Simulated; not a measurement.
All-electron atom: the mendelevium ion Md3+ in [Rn] 5f12.

Method: scalar-relativistic Kohn-Sham, BLYP, spin-polarised, spherical densities, point nucleus; open shells are filled with parallel spins first (spin-orbit coupling, left out, can overturn this in heavy ions); computed with a radial shooting solver on a logarithmic mesh with Libxc functionals.

Energy parts (Ry):
| part | energy |
|---|---|
| total | -71307.4365 |
| kinetic | 88191.4087 |
| electron-nucleus | -184319.5939 |
| Hartree | 25944.5570 |
| exchange-correlation | -1123.8083 |

Orbitals (lengths in bohr, moments of r in powers of bohr; <r^-3> diverges for s and p1/2; r(90%) holds 90 % of the orbital's charge):
| orbital | occ. | eigenvalue (Ry) | <r^2> | <r^4> | <r^-3> | r(90%) |
|---|---|---|---|---|---|---|
| 1s up | 1 | -10784.86 | 0.0001975 | 1.158e-07 | - | 0.0221 |
| 1s down | 1 | -10784.86 | 0.0001975 | 1.158e-07 | - | 0.0221 |
| 2s up | 1 | -2094.289 | 0.002916 | 0.00001510 | - | 0.0776 |
| 2s down | 1 | -2094.289 | 0.002916 | 0.00001510 | - | 0.0776 |
| 2p up | 3 | -1670.508 | 0.002774 | 0.00001547 | 71590 | 0.0779 |
| 2p down | 3 | -1670.507 | 0.002774 | 0.00001547 | 71590 | 0.0779 |
| 3s up | 1 | -545.5185 | 0.01875 | 0.0005323 | - | 0.188 |
| 3s down | 1 | -545.4959 | 0.01875 | 0.0005322 | - | 0.188 |
| 3p up | 3 | -430.5216 | 0.02105 | 0.0006937 | 18030 | 0.202 |
| 3p down | 3 | -430.4973 | 0.02105 | 0.0006937 | 18030 | 0.202 |
| 3d up | 5 | -346.0091 | 0.01770 | 0.0005440 | 1817 | 0.190 |
| 3d down | 5 | -345.9898 | 0.01770 | 0.0005439 | 1817 | 0.190 |
| 4s up | 1 | -147.7710 | 0.08492 | 0.01028 | - | 0.392 |
| 4s down | 1 | -147.7564 | 0.08492 | 0.01028 | - | 0.392 |
| 4p up | 3 | -110.4279 | 0.1024 | 0.01518 | 4979 | 0.433 |
| 4p down | 3 | -110.4159 | 0.1023 | 0.01518 | 4978 | 0.433 |
| 4d up | 5 | -78.22835 | 0.1106 | 0.01861 | 465.5 | 0.457 |
| 4d down | 5 | -78.21488 | 0.1106 | 0.01860 | 465.4 | 0.457 |
| 4f up | 7 | -45.87440 | 0.1041 | 0.01867 | 107.7 | 0.459 |
| 4f down | 7 | -45.85283 | 0.1041 | 0.01865 | 107.7 | 0.459 |
| 5s up | 1 | -35.81751 | 0.3444 | 0.1653 | - | 0.782 |
| 5s down | 1 | -35.75119 | 0.3440 | 0.1649 | - | 0.781 |
| 5p up | 3 | -23.81886 | 0.4479 | 0.2848 | 1298 | 0.897 |
| 5p down | 3 | -23.73493 | 0.4474 | 0.2842 | 1301 | 0.896 |
| 5d up | 5 | -12.73405 | 0.6018 | 0.5428 | 102.3 | 1.06 |
| 5d down | 5 | -12.63929 | 0.6015 | 0.5427 | 102.5 | 1.06 |
| 5f up | 7 | -2.65590 | 1.285 | 3.339 | 12.98 | 1.63 |
| 5f down | 5 | -2.56730 | 1.307 | 3.510 | 12.88 | 1.65 |
| 6s up | 1 | -6.78395 | 1.638 | 3.849 | - | 1.72 |
| 6s down | 1 | -6.70779 | 1.648 | 3.900 | - | 1.73 |
| 6p up | 3 | -3.97117 | 2.618 | 10.20 | 202.4 | 2.20 |
| 6p down | 3 | -3.91937 | 2.646 | 10.44 | 199.1 | 2.21 |

The highest occupied level is 5f down at -34.930 eV. The density falls to 0.001 e/bohr^3 at r = 3.29 bohr. Spin moment in Bohr magnetons: 2. Summed over all electrons, <r^2> = 47.71 bohr^2, which gives a Langevin (diamagnetic) susceptibility term of -37.8 x 10^-6 cm^3/mol.

Run on one thread of a shared host, so times are rough (Arm Neoverse N1): 0.52 s of CPU time, 0.52 s wall, 16 iterations on 2546 mesh points.
